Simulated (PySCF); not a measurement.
In(F)2(OH)(OH2) (F2H3InO2), SMILES O.[F][In]([F])[OH] (of its parts, which are bonded in the computed structure), neutral, multiplicity 1.

Coordinates come from a r2SCAN-D4/def2-SVP optimisation. The structure was generated by enumeration; whether it is a known compound was not checked. The def2 effective core potentials stand for the cores of In; spin–orbit coupling is left out. One conformer was computed; it need not be the lowest.

Calculation: B3LYP/def2-TZVP in PySCF.

Gas-phase values at a fixed geometry.

```json
{
 "total_energy": "-542.40121 hartree",
 "highest_occupied_level": "-8.78 eV",
 "lowest_empty_level": "-2.55 eV",
 "orbital_gap": "6.23 eV",
 "dipole_moment": "3.23 D",
 "quadrupole, principal values (traceless, Buckingham form, about the centre of nuclear charge)": "-12.72, -1.72, 14.45 D·Å",
 "mean_static_polarisability": "40.9 bohr³ (6.06 Å³)",
 "polarisability_principal_values": "34.7, 42.5, 45.4 bohr³"
}
```
